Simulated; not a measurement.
Species: neutral dubnium. Configuration: [Rn] 5f14 6d3 7s2. Calculated with a radial shooting solver on a logarithmic mesh with Libxc functionals: Dirac Kohn-Sham, SOGGA, spin-unpolarised, spherical densities, finite nucleus; open shells fill j = l - 1/2 first; Fermi nuclear charge, rms radius 5.96 fm (estimated from 0.836 A^(1/3) + 0.57 fm).

Unscreened Slater integrals over Kohn-Sham orbitals (cm^-1). Large and small components are both included. Empty in this configuration: 6d5/2.

integral          value
F0(6d3/2,6d3/2)   81724
F2(6d3/2,6d3/2)   41053
F0(6d3/2,7s1/2)   69276
G2(6d3/2,7s1/2)   26738
F0(6d3/2,5f7/2)  106250
F2(6d3/2,5f7/2)   29457
G3(6d3/2,5f7/2)   10589
G5(6d3/2,5f7/2)  8081.8
F0(6d3/2,5f5/2)  106580
F2(6d3/2,5f5/2)   28604
G1(6d3/2,5f5/2)   12304
G3(6d3/2,5f5/2)  9763.5
F0(6d3/2,6d5/2)   77154
F2(6d3/2,6d5/2)   38256
G2(6d3/2,6d5/2)   38064
G4(6d3/2,6d5/2)   24575
F0(7s1/2,7s1/2)   62780
F0(7s1/2,5f7/2)   80585
G3(7s1/2,5f7/2)  3403.7
F0(7s1/2,5f5/2)   80743
G3(7s1/2,5f5/2)  3221.8
F0(7s1/2,6d5/2)   66615
G2(7s1/2,6d5/2)   28316
F0(5f7/2,5f7/2)  217590
F2(5f7/2,5f7/2)  108650
F4(5f7/2,5f7/2)   71402
F6(5f7/2,5f7/2)   52637
F0(5f7/2,5f5/2)  220730
F2(5f7/2,5f5/2)  110260
F4(5f7/2,5f5/2)   72508
G2(5f7/2,5f5/2)  110020
G4(5f7/2,5f5/2)   72375
G6(5f7/2,5f5/2)   53380
F0(5f7/2,6d5/2)   96873
F2(5f7/2,6d5/2)   24252
F4(5f7/2,6d5/2)   11512
G1(5f7/2,6d5/2)   10039
G3(5f7/2,6d5/2)  7968.7
G5(5f7/2,6d5/2)  6123.2
F0(5f5/2,5f5/2)  224010
F2(5f5/2,5f5/2)  112060
F4(5f5/2,5f5/2)   73763
F0(5f5/2,6d5/2)   97129
F2(5f5/2,6d5/2)   23494
F4(5f5/2,6d5/2)   10961
G1(5f5/2,6d5/2)  8982.6
G3(5f5/2,6d5/2)  7312.3
G5(5f5/2,6d5/2)  5666.7
F0(6d5/2,6d5/2)   73222
F2(6d5/2,6d5/2)   36232
F4(6d5/2,6d5/2)   23295

The calculation behind this needed 0.3 s of wall time on one thread (processor not recorded).
